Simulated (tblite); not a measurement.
Compound: C4H6B2FOS (doublet state).
SMILES with atom numbers: `[BH2:1][O:2][B:3]([F:4])[C@@H:5]1[CH:6][CH:7]=[CH:8][S:9]1` (hydrogens: H10, H11 on B1; H12 on C5; H13 on C6; H14 on C7; H15 on C8)
Bond orders are those of one Lewis drawing.

Computed with GFN2-xTB (tblite), gas phase: L-BFGS steps from a force-field or distance-geometry start until the largest atomic force falls under 0.01 eV/Å.

Step 9: E = -712.6230 eV
```
atom  x, y, z in Å  |  force x, y, z in eV/Å
B1      3.2974    0.3306    0.0093    0.416   0.143   0.607
O2      2.1469   -0.2584   -0.2454   -0.220   0.518  -0.091
B3      0.8696   -0.0287   -0.5171    0.110  -0.245   0.562
F4      0.5535    0.3135   -1.7554   -0.283  -0.122  -0.177
C5     -0.2446   -0.1469    0.6897    0.551  -0.270  -0.203
C6     -1.2828   -1.1625    0.3769    0.098   0.681   0.068
C7     -2.2807   -0.5406   -0.3681   -0.234  -0.188   0.248
C8     -2.3406    0.8285   -0.2439   -0.209   0.049  -0.116
S9     -1.0590    1.5484    0.6738   -0.016  -0.668  -0.049
H10     3.3084    1.5451    0.1166    0.188  -0.833  -0.129
H11     4.2323   -0.3748    0.2933   -0.427   0.466  -0.340
H12     0.3134   -0.3045    1.6063   -0.137   0.052   0.343
H13    -1.3924   -2.1085    0.9112    0.361   0.404  -0.671
H14    -2.9691   -1.1034   -0.9760   -0.343   0.096   0.245
H15    -3.1566    1.4701   -0.5213    0.146  -0.081  -0.297
```

Step 10: E = -712.7250 eV
```
atom  x, y, z in Å  |  force x, y, z in eV/Å
B1      3.2916    0.3345    0.0317    0.478   0.241   0.361
O2      2.1377   -0.2380   -0.2351    0.146   0.603  -0.078
B3      0.8751   -0.0025   -0.5080   -0.403  -0.571   0.405
F4      0.5314    0.2902   -1.7580   -0.159  -0.100   0.035
C5     -0.2378   -0.1527    0.7014    0.414  -0.279  -0.208
C6     -1.2927   -1.1576    0.3891    0.118   0.521   0.013
C7     -2.2957   -0.5449   -0.3464   -0.131   0.097   0.176
C8     -2.3411    0.8355   -0.2585   -0.063  -0.214  -0.032
S9     -1.0266    1.5288    0.6402   -0.256  -0.283   0.037
H10     3.3371    1.5476    0.1197    0.102  -0.807  -0.055
H11     4.2174   -0.3791    0.2711   -0.265   0.337  -0.192
H12     0.3045   -0.2906    1.6372   -0.188   0.018   0.114
H13    -1.3662   -2.1427    0.8560    0.364   0.503  -0.603
H14    -2.9848   -1.1027   -0.9563   -0.364   0.034   0.284
H15    -3.1544    1.4820   -0.5343    0.207  -0.099  -0.256
```

Step 11: E = -712.8320 eV
```
atom  x, y, z in Å  |  force x, y, z in eV/Å
B1      3.2937    0.3424    0.0577    0.228   0.224   0.023
O2      2.1308   -0.1993   -0.2246    0.426   0.539  -0.044
B3      0.8744    0.0075   -0.4949   -0.649  -0.664   0.117
F4      0.5070    0.2642   -1.7551   -0.057  -0.129   0.240
C5     -0.2243   -0.1641    0.7090    0.121  -0.143  -0.057
C6     -1.3012   -1.1431    0.4034    0.083  -0.017  -0.055
C7     -2.3131   -0.5487   -0.3224   -0.034   0.357   0.055
C8     -2.3414    0.8394   -0.2733    0.054  -0.393   0.060
S9     -1.0007    1.5076    0.6065   -0.345   0.130   0.117
H10     3.3681    1.5339    0.1229    0.087  -0.402   0.064
H11     4.1970   -0.3778    0.2456    0.109   0.021  -0.011
H12     0.2912   -0.2759    1.6693   -0.197  -0.039  -0.106
H13    -1.3317   -2.1683    0.7868    0.339   0.623  -0.502
H14    -3.0074   -1.1016   -0.9295   -0.354  -0.039   0.327
H15    -3.1467    1.4917   -0.5516    0.188  -0.068  -0.230
```

Problem. Estimate the geometry and energy of step 12. (The exact step hangs on the optimiser's Hessian estimate; all steps are aligned on step 11, rigid shifts and turns removed.)

Solution. E = -712.9099 eV, largest force 0.682 eV/Å
```
atom  x, y, z in Å  |  force x, y, z in eV/Å
B1      3.3008    0.3529    0.0749   -0.031  -0.002  -0.191
O2      2.1290   -0.1542   -0.2173    0.244   0.347  -0.066
B3      0.8655   -0.0050   -0.4820   -0.343  -0.497  -0.107
F4      0.4884    0.2431   -1.7466   -0.026  -0.202   0.311
C5     -0.2134   -0.1752    0.7123   -0.217   0.048   0.129
C6     -1.3065   -1.1320    0.4141    0.004  -0.288  -0.205
C7     -2.3260   -0.5485   -0.3050    0.034   0.286  -0.019
C8     -2.3404    0.8382   -0.2826    0.068  -0.307   0.115
S9     -0.9895    1.4976    0.5829   -0.248   0.277   0.177
H10     3.3930    1.5149    0.1275    0.157   0.250   0.165
H11     4.1824   -0.3770    0.2266    0.419  -0.259   0.090
H12     0.2770   -0.2650    1.6896   -0.156  -0.088  -0.189
H13    -1.2993   -2.1773    0.7248    0.279   0.522  -0.338
H14    -3.0302   -1.1013   -0.9021   -0.303  -0.059   0.359
H15    -3.1352    1.4967   -0.5673    0.121  -0.028  -0.229
```

The energy changes by -0.0779 eV. The first-order estimate −F·Δx gives -0.1119 eV and the mean of the old and new forces, exact on a quadratic surface, -0.0778 eV. The step makes an angle of 60° with the force vector and moves no atom by more than 0.071 Å.

The cost below is that of the whole relaxation. Time: 0.64 s of wall time. Hardware: one thread, Arm Neoverse V1 (aarch64), no GPU, shared host with 32 logical CPUs at a one-minute load of 5.4.
